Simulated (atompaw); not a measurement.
## bismuth (Bi): PAW (atompaw) pseudisation with PBE, scalar-relativistic reference atom.

Input for atompaw 4.2.0.5:

```
Bi 83
GGA-PBE scalarrelativistic loggrid 2001 logderivrange -3 5 201
6 6 5 4 0 0
6 1 3
0 0 0
c
c
c
c
c
v
c
c
c
c
v
c
c
c
c
1
2.25 2.10 1.95 1.45
y
-0.65
n
y
0.2
n
custom polynom2 7 10 vanderbiltortho besselshape
2 0 ultrasoft
2.05
2.05
2.25
2.25
PWSCFOUT
UPFDX 0.0125d0 UPFXMIN -7.d0 UPFZMESH 83.d0
END
```

Command:

```bash
atompaw < Bi.input > Bi.log
```

Output (summary file):

```
Completed calculations for Bi (AE)

 Exchange-correlation type: GGA, Perdew-Burke-Ernzerhof

 Radial integration grid is logarithmic
 r0 =   8.3003918E-05 h =   6.8893252E-03   n =      2001 rmax =   8.0000000E+01

 Scalar relativistic calculation

 AEatom converged in  35 iterations
   nz     =  83.00
   delta  =       2.290157692255E-15

 All Electron Orbital energies:
  n  l      occupancy      energy
  1  0      2.0000000E+00 -6.6655089E+03
  2  0      2.0000000E+00 -1.1975886E+03
  3  0      2.0000000E+00 -2.8908431E+02
  4  0      2.0000000E+00 -6.6354974E+01
  5  0      2.0000000E+00 -1.1597372E+01
  6  0      2.0000000E+00 -1.0640377E+00
  2  1      6.0000000E+00 -1.0241628E+03
  3  1      6.0000000E+00 -2.3955215E+02
  4  1      6.0000000E+00 -5.0130670E+01
  5  1      6.0000000E+00 -7.0454563E+00
  6  1      3.0000000E+00 -3.3596225E-01
  3  2      1.0000000E+01 -1.8988364E+02
  4  2      1.0000000E+01 -3.1608832E+01
  5  2      1.0000000E+01 -1.9905098E+00
  4  3      1.4000000E+01 -1.1215344E+01

 Total energy
   Total                    :   -43061.54276970338833

 ---
 Completed calculations for Bi (SC)

 Exchange-correlation type: GGA, Perdew-Burke-Ernzerhof

 Radial integration grid is logarithmic
 r0 =   8.3003918E-05 h =   6.8893252E-03   n =      2001 rmax =   8.0000000E+01

 Scalar relativistic calculation

 SCatom converged in   4 iterations
   nz     =  83.00
   delta  =       3.904989170371E-17

 Valence Electron Orbital energies:
  n  l      occupancy      energy
   6  0      2.0000000E+00 -1.0640377E+00
   6  1      3.0000000E+00 -3.3596225E-01

 Total energy
   Total                    :   -43061.54276971594663
   Valence                  :     -795.99173244175540

 PAW parameters:
       lmax =            1
         rc =    2.2553843737906343
        irc =         1483
   rc_shape =    2.1052296014839333
    rc_vloc =    1.9515791281826309
    rc_core =    1.4511889782729523
   Vloc: Non norm-conserving form with l= 2;e=   0.0000E+00
   Projector type: improved polynomial pseudization + Vanderbilt ortho.
   Bessel compensation charge shape zeroed at   2.1052E+00

 Number of basis functions     4
 No.   n  nodes  l      Energy         Cp coeff         Occ
  1    6    5    0   -0.1064038E+01 -0.1367238E+02  0.2000000E+01
  2  999    6    0   -0.6500000E+00 -0.4225704E+01  0.0000000E+00
  3    6    4    1   -0.3359622E+00 -0.5957277E+02  0.3000000E+01
  4  999    5    1    0.2000000E+00 -0.1488741E+02  0.0000000E+00

 Eigenvalues of overlap operator (in the basis of projectors):
    1        2.16615549E-01
    2        9.51726820E-01
    3        1.56190615E+03
    4        2.10531260E+04

 Orbital leakage outside PAW augmentation regions
   orb  is_core?  %out_of_sphere
   1 0    T           0.00
   2 0    T           0.00
   3 0    T           0.00
   4 0    T           0.00
   5 0    T           0.02
   6 0    F          40.48
   2 1    T          -0.00
   3 1    T           0.00
   4 1    T           0.00
   5 1    T           0.15
   6 1    F          74.08
   3 2    T           0.00
   4 2    T           0.00
   5 2    T           3.50
   4 3    T           0.00

 Summary of PAW energies
   Total valence energy     :   -795.99173566083664
   Smooth energy            :    130.77315206506336
   One center               :   -926.76488772590005
   Smooth kinetic           :      3.09596357538327
   Vloc energy              :    136.97118518106859
   Smooth exch-corr         :    -29.97448833019016
   One-center xc            :   -759.11515339264770
```

The run took about 13 s on one core of a shared server CPU.
